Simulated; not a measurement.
Species: Cm III. Configuration: [Rn] 5f8.

Method: Dirac Kohn-Sham, LDA (Slater exchange, Perdew-Wang correlation), spin-unpolarised, spherical densities, point nucleus; open shells fill j = l - 1/2 first; computed with a radial shooting solver on a logarithmic mesh with Libxc functionals.

Energy parts (hartree):
total: -31350.4433
kinetic: 39468.4490
electron-nucleus: -81894.3588
Hartree: 11578.3831
exchange-correlation: -502.9165

Orbitals (lengths in bohr, moments of r in powers of bohr):
orbital  occ.  eigenvalue (hartree)   <1/r>
1s1/2       2             -4724.412   133.3
2s1/2       2             -897.2227   33.99
2p1/2       2             -866.2244   33.84
2p3/2       4             -692.0412   23.94
3s1/2       2             -229.8552   12.29
3p1/2       2             -215.7936   12.17
3p3/2       4             -175.2094   9.542
3d3/2       4             -153.3662   9.449
3d5/2       6             -145.3407   8.945
4s1/2       2             -60.29943   5.270
4p1/2       2             -53.89722   5.153
4p3/2       4             -43.07968   4.247
4d3/2       4             -33.01883   4.074
4d5/2       6             -31.06113   3.896
4f5/2       6             -17.79898   3.646
4f7/2       8             -17.27035   3.580
5s1/2       2             -13.99412   2.373
5p1/2       2             -11.42637   2.258
5p3/2       4              -8.71903   1.914
5d3/2       4              -4.98511   1.693
5d5/2       6              -4.58335   1.623
5f5/2       6              -0.63930   1.073
5f7/2       2              -0.59121   1.038
6s1/2       2              -2.43812  0.9867
6p1/2       2              -1.69235  0.8709
6p3/2       4              -1.27111  0.7240

The highest occupied level is 5f7/2 at -16.088 eV. Summed over all electrons, <r^2> = 55.53 bohr^2, which gives a Langevin (diamagnetic) susceptibility term of -44 x 10^-6 cm^3/mol.

The calculation behind this took 0.18 s of wall time on one thread (processor not recorded).
